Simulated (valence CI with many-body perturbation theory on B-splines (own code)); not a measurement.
**Mt28+: E2, M1 decay**

Computed by valence CI with perturbative core correlation (CI+MBPT): three valence electrons over a frozen Dirac-Fock core [Xe] 4f14 5d10, radial functions for each j: 8 s, 8 p, 9 d, 9 f, 6 g, 3 h, 2 i, with the one-electron correlation potential Σ1, the two-electron term Σ2, the three-electron term Σ3, Breit, model QED; selected CI, second order for the rest, scaled by the run's own slope (own B-spline code, finite nucleus).

The last digits are not significant, and no measured levels were compared; by estimate large intervals hold to a few tenths of a per cent, small ones and those within an open d or f shell to about a per cent. Core correlation moves these levels by up to 13000 cm⁻¹, and in measured spectra 5 to 20 % of such shifts remained as error; rates that hang on mixing are uncertain with them. The start configuration was taken from a lighter ion of the sequence.

Lines 1 to 50 of 120 in falling wavelength, among levels below 205840 cm⁻¹, chosen from the decays that carry over 1 % of a level's rate. Wavelengths and rates use the calculated energies. Electric multipoles are in the length gauge, E1 and E2 with the static RPA response of the core. Weak lines are less certain than strong ones. Lines between different terms over intervals too small for the method are left out, as are lines whose strength nearly cancels. The highest levels of a list are the least certain.

Levels are named by their leading jj configuration (3d3/2^4 stands for four electrons in 3d with j = 3/2), which in mixed levels can hold well under half, so a name can repeat and another be missing. Letters in brackets count levels of one name in rising energy.

| λ vac (Å) | Upper | Lower | Type | A (s⁻¹) | Branch % |
| --- | --- | --- | --- | --- | --- |
| 9552 | (5f5/2^2 5f7/2) J=7/2 [a] | (5f5/2^2 5f7/2) J=9/2 [a] | M1 | 1.60e+01 | 2.5 |
| 7693 | (5f5/2^2 5f7/2) J=15/2 | (5f5/2^2 5f7/2) J=13/2 | M1 | 2.25e+01 | 100.0 |
| 6413 | (5f5/2^3) J=5/2 | (5f5/2^3) J=3/2 | M1 | 4.15e+00 | 89.8 |
| 5785 | (5f5/2^2 5f7/2) J=9/2 [b] | (5f5/2^2 5f7/2) J=7/2 [b] | M1 | 8.16e+01 | 3.7 |
| 4918 | (5f5/2^2 5f7/2) J=1/2 | (5f5/2^2 5f7/2) J=3/2 [a] | M1 | 5.31e+01 | 1.9 |
| 4868 | (5f5/2^2 5f7/2) J=3/2 [b] | (5f5/2^2 5f7/2) J=3/2 [a] | M1 | 7.64e+01 | 4.0 |
| 4768 | (5f5/2^2 5f7/2) J=3/2 [b] | (5f5/2^2 5f7/2) J=5/2 [a] | M1 | 2.43e+01 | 1.3 |
| 4504 | (5f5/2^2 5f7/2) J=13/2 | (5f5/2^2 5f7/2) J=11/2 [a] | M1 | 2.10e+02 | 99.8 |
| 4429 | (5f5/2^2 5f7/2) J=11/2 [b] | (5f5/2^2 5f7/2) J=13/2 | M1 | 1.82e+01 | 1.9 |
| 3834 | (5f5/2 5f7/2^2) J=17/2 | (5f5/2 5f7/2^2) J=15/2 | M1 | 1.02e+02 | 6.0 |
| 3749 | (5f5/2 5f7/2 6s) J=13/2 | (5f5/2 5f7/2 6s) J=11/2 [a] | M1 | 3.12e+02 | 1.6 |
| 3267 | (5f5/2^2 5f7/2) J=11/2 [b] | (5f5/2^2 5f7/2) J=9/2 [a] | M1 | 6.35e+01 | 6.7 |
| 3151 | (5f5/2^2 5f7/2) J=5/2 [a] | (5f5/2^3) J=5/2 | M1 | 1.32e+02 | 6.7 |
| 3109 | (5f5/2^2 5f7/2) J=3/2 [a] | (5f5/2^3) J=5/2 | M1 | 7.22e+01 | 4.1 |
| 2940 | (5f5/2^2 5f7/2) J=7/2 [a] | (5f5/2^3) J=5/2 | M1 | 3.29e+01 | 5.1 |
| 2905 | (5f5/2 5f7/2^2) J=11/2 [a] | (5f5/2^2 5f7/2) J=11/2 [b] | M1 | 1.17e+02 | 3.2 |
| 2660 | (5f5/2^2 5f7/2) J=9/2 [b] | (5f5/2^2 5f7/2) J=9/2 [a] | M1 | 1.19e+02 | 5.5 |
| 2633 | (5f5/2 5f7/2^2) J=13/2 [b] | (5f5/2 5f7/2^2) J=13/2 [a] | M1 | 8.07e+01 | 3.9 |
| 2595 | (5f5/2 5f7/2^2) J=3/2 [a] | (5f5/2^2 5f7/2) J=5/2 [b] | M1 | 2.61e+02 | 2.1 |
| 2528 | (5f5/2 5f7/2^2) J=9/2 [b] | (5f5/2^2 5f7/2) J=9/2 [b] | M1 | 7.43e+02 | 4.2 |
| 2509 | (5f5/2 5f7/2^2) J=13/2 [a] | (5f5/2^2 5f7/2) J=13/2 | M1 | 5.02e+02 | 8.0 |
| 2486 | (5f5/2^3) J=5/2 | (5f5/2^3) J=9/2 | E2 | 4.67e-01 | 10.1 |
| 2446 | (5f5/2 5f7/2 6s) J=7/2 [a] | (5f5/2^2 6s) J=5/2 | M1 | 1.23e+03 | 3.6 |
| 2353 | (5f5/2 5f7/2^2) J=7/2 [a] | (5f5/2^2 5f7/2) J=7/2 [b] | M1 | 1.72e+02 | 1.1 |
| 2352 | (5f5/2 5f7/2^2) J=15/2 | (5f5/2^2 5f7/2) J=15/2 | M1 | 1.16e+03 | 40.6 |
| 2334 | (5f5/2^2 5f7/2) J=7/2 [c] | (5f5/2^2 5f7/2) J=5/2 [b] | M1 | 6.92e+02 | 4.9 |
| 2280 | (5f5/2^2 5f7/2) J=7/2 [b] | (5f5/2^3) J=5/2 | M1 | 2.25e+03 | 92.7 |
| 2241 | (5f5/2 5f7/2^2) J=11/2 [b] | (5f5/2^2 5f7/2) J=9/2 [b] | M1 | 4.83e+02 | 4.1 |
| 2233 | (5f5/2^2 5f7/2) J=11/2 [b] | (5f5/2^2 5f7/2) J=11/2 [a] | M1 | 5.02e+01 | 5.3 |
| 2164 | (5f5/2 5f7/2^2) J=9/2 [c] | (5f5/2 5f7/2^2) J=7/2 [a] | M1 | 6.29e+02 | 3.1 |
| 2162 | (5f5/2 5f7/2^2) J=5/2 [a] | (5f5/2^2 5f7/2) J=3/2 [b] | M1 | 3.54e+02 | 3.6 |
| 2113 | (5f5/2^2 5f7/2) J=5/2 [a] | (5f5/2^3) J=3/2 | M1 | 1.83e+03 | 92.5 |
| 2094 | (5f5/2^2 5f7/2) J=3/2 [a] | (5f5/2^3) J=3/2 | M1 | 1.71e+03 | 95.8 |
| 2046 | (5f5/2 5f7/2 6s) J=11/2 [a] | (5f5/2^2 6s) J=9/2 | M1 | 3.10e+03 | 37.8 |
| 2044 | (5f5/2 5f7/2^2) J=9/2 [c] | (5f5/2 5f7/2^2) J=9/2 [a] | M1 | 3.08e+02 | 1.5 |
| 2042 | (5f7/2^2 6s) J=9/2 | (5f5/2 5f7/2 6s) J=7/2 [b] | M1 | 8.49e+02 | 1.2 |
| 2018 | (5f7/2^3) J=9/2 | (5f5/2 5f7/2^2) J=9/2 [b] | M1 | 5.73e+02 | 1.1 |
| 2016 | (5f5/2^2 5f7/2) J=11/2 [a] | (5f5/2^3) J=9/2 | M1 | 3.79e+03 | 100.0 |
| 2015 | (5f5/2 5f7/2^2) J=9/2 [a] | (5f5/2^2 5f7/2) J=7/2 [a] | M1 | 1.22e+03 | 13.2 |
| 1951 | (5f5/2^2 5f7/2) J=7/2 [c] | (5f5/2^2 5f7/2) J=7/2 [b] | M1 | 2.42e+02 | 1.7 |
| 1951 | (5f7/2^3) J=5/2 | (5f5/2 5f7/2^2) J=3/2 [b] | M1 | 1.31e+03 | 1.3 |
| 1943 | (5f7/2^3) J=15/2 | (5f5/2 5f7/2^2) J=15/2 | M1 | 1.75e+03 | 23.6 |
| 1937 | (5f5/2 5f7/2^2) J=11/2 [b] | (5f5/2^2 5f7/2) J=11/2 [b] | M1 | 1.61e+03 | 13.6 |
| 1927 | (5f5/2 5f7/2 6s) J=9/2 [a] | (5f5/2^2 6s) J=9/2 | M1 | 1.33e+02 | 1.5 |
| 1926 | (5f7/2^3) J=11/2 | (5f5/2 5f7/2^2) J=11/2 [b] | M1 | 1.38e+03 | 3.2 |
| 1913 | (5f5/2^2 5f7/2) J=5/2 [b] | (5f5/2^3) J=5/2 | M1 | 1.29e+03 | 47.0 |
| 1910 | (5f5/2 5f7/2^2) J=7/2 [a] | (5f5/2^2 5f7/2) J=7/2 [a] | M1 | 9.69e+02 | 6.5 |
| 1910 | (5f5/2 5f7/2^2) J=1/2 | (5f5/2^2 5f7/2) J=3/2 [b] | M1 | 2.35e+03 | 16.0 |
| 1902 | (5f5/2 5f7/2^2) J=1/2 | (5f5/2^2 5f7/2) J=1/2 | M1 | 3.09e+02 | 2.1 |
| 1897 | (5f5/2^2 5f7/2) J=3/2 [b] | (5f5/2^3) J=5/2 | M1 | 7.69e+02 | 40.5 |

Run time: the run behind this took 2.5 min of wall time on one thread of Intel Xeon at 2.3 GHz. The host was shared, so the time is rough.
